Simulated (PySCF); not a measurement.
In(H)2(OH)(HOMe) (CH₇InO₂), SMILES CO.[OH][InH2] (of its parts, which are bonded in the computed structure), neutral, multiplicity 1. Atoms are numbered in the order given.

```xyz
11

In    -0.7023    -0.0399    -0.2348
H     -1.4952    -0.9139     1.0310
H     -0.8616    -0.1448    -1.9596
O      0.1051     1.7026     0.4783
H      0.3381     2.3076    -0.2390
C      2.3967    -0.3672     0.8934
O      1.4695    -1.0223     0.0167
H      2.3913    -0.8273     1.8954
H      2.0394     0.6696     0.9698
H      3.4149    -0.3994     0.4725
H      1.6110    -1.9778     0.0173
```
Charge 0, spin multiplicity 1.

The structure is a stationary point at B3LYP-D3(BJ)/def2-SVP. The def2 effective core potentials stand for the cores of In; spin–orbit coupling is left out.

All values below come from IEF-PCM-M06-2X/def2-SVP (PySCF).

The values are the electrostatic part of the solvation free energy, E(continuum) − E(gas) at the gas-phase geometry, in a cavity of scaled van der Waals radii (PySCF's table); cavitation and dispersion terms are not included. A continuum can't describe solvent molecules that bind to the metal. In vacuum the orbital gap is 9.09 eV. The dipole moment in vacuum is 3.80 D.

Computed values in water (ε = 78.36), cyclohexanone (ε = 15.62), acetonitrile (ε = 35.69):
```csv
solvent,ε,ΔG(elec) (kcal/mol),dipole (D),gap (eV)
water,78.36,-10.7,4.49,9.51
cyclohexanone,15.62,-9.8,4.44,9.48
acetonitrile,35.69,-10.4,4.48,9.50
```
